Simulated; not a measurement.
Computed with an electronic-structure code on PBE0-D4/def2-TZVP structures; ΔE is electronic, products minus reactants. CCSD(T)/CBS adds triple-zeta CCSD(T) − MP2 to the extrapolated MP2 energy (def2 sets, frozen cores). DFT in def2-TZVPP. B3LYP here is the variant with VWN-RPA as its local correlation; programs differ in this. For Ge outer-core shells are correlated without core-valence functions, which leaves a few kJ/mol of doubt a bond. Scalar relativity is left out up to krypton. One conformer a species, not always the lowest.

Reaction (cleavage of the Si–Si bond): `[SiH3][SiH]1[CH2][GeH2]1` + `O[CH2][AlH][Cl]` → `[SiH3]O[CH2][AlH][Cl]` + `[CH2]1[SiH2][GeH2]1`

```tsv
species	B3LYP-D4 energy (Eh)
`[SiH3][SiH]1[CH2][GeH2]1`	-2699.00891
`O[CH2][AlH][Cl]`	-818.53547
`[SiH3]O[CH2][AlH][Cl]`	-1109.30256
`[CH2]1[SiH2][GeH2]1`	-2408.27221
```

Question: Work out ΔE.

Answer: ΔE = (-1109.30256) + (-2408.27221) − (-2699.00891) − (-818.53547) = -0.03039 Eh = -0.83 eV. CCSD(T)/CBS gives -0.85 eV.

Largest T1 diagnostic among the species: 0.013.

From PBE to PBE0 (25 % exact exchange), in def2-TZVPP and without D4, ΔE moves by −0.06 eV. In def2-TZVPP, CCSD(T) changes the Hartree–Fock value by +0.12 eV (the triples alone add +0.02 eV) and MP2 changes it by +0.07 eV.

Wall times of runs on species here (8 to 12 atoms): PBE0-D4/def2-TZVPP single point (4 runs), 2.7 to 4.5 s each; CCSD(T)/def2-TZVPP single point (4 runs), 38 s to 3.9 min each. They ran on 2 to 4 threads of Arm Neoverse V2 or Intel Xeon at 2.6 GHz (where recorded). Some hosts were shared, so the times are rough. The program was a development build.
